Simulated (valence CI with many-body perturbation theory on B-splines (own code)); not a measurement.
The numbers below are computed, except where a source is named.
**Sensitivity of CI+MBPT for Bk⁸⁴⁺**

Level of theory: valence CI with perturbative core correlation (CI+MBPT): three valence electrons over a frozen Dirac-Fock core [Ne], radial functions for each j: 6 s, 6 p, 5 d, 3 f, 1 g, with the one-electron correlation potential Σ1, the two-electron term Σ2, the three-electron term Σ3, Breit, model QED; selected CI, second order for the rest, scaled by the run's own slope (own B-spline code, finite nucleus).

The last digits are not significant, and no measured levels were compared; by estimate large intervals hold to a few tenths of a per cent, small ones and those within an open d or f shell to about a per cent.

The reference run has the lowest level (3s^2 3p1/2) J=1/2 and an ionisation energy of 13299.2 eV. Its largest variational space holds 2877 state functions.

Levels are named by their leading jj configuration (3d3/2^4 stands for four electrons in 3d with j = 3/2), which in mixed levels can hold well under half, so a name can repeat and another be missing. Letters in brackets count levels of one name in rising energy.

Changed runs:
A. scale of Σ2 1 → 0.5
B. factor on the speed of light 1 → 100; QED terms on → off
C. orbitals per symmetry with explicit Σ2 and valence Breit (the others get mean screening factors) 5 → 3
D. correlating orbitals by l 3 3 3 2 1 → 2 2 1 1 0; natural orbitals for correlation on → off (bad on purpose)

Excitation energies of the reference run in cm⁻¹, and shifts in cm⁻¹:

```tsv
Level	Reference	A	B	C	D
(3s 3p1/2^2) J=1/2	2151160	+537	-977934	+55	-110
(3s^2 3p3/2) J=3/2	11162700	-791	-11161944	-19	-1248
(3s 3p1/2 3p3/2) J=3/2 [a]	12939900	-1692	-11766413	-12	-2493
(3s 3p1/2 3p3/2) J=5/2	13156900	-844		-198	-1874
(3s 3p1/2 3p3/2) J=3/2 [b]	13335000	-270	-11828417	-70	-1538
(3s 3p1/2 3p3/2) J=1/2	13503700	+1379		-45	-1151
(3s^2 3d3/2) J=3/2	13897000	+2697		-47	+35
(3s 3p1/2 3d3/2) J=3/2 [a]	15311400	-873		-8.7	-2341
(3p1/2^2 3p3/2) J=3/2	15535800	+889		+7.2	-1608
(3s 3p1/2 3d3/2) J=5/2	15548900	+114		-180	-1693
(3s 3p1/2 3d3/2) J=1/2	15876900	+2132		-66	-678
(3s 3p1/2 3d3/2) J=3/2 [b]	16027000	+2924		-42	-439
Ionisation energy (eV)	13299.2	-0.051	-1762.0	-0.0044	-0.6
```

A blank means that the level has no clear partner in that run.

Run times: 5 timed runs behind this took 7.8 to 10 s of wall time each (median 9.1 s), on one thread of Arm Neoverse V1. The hosts were shared with other jobs, which can slow a run.
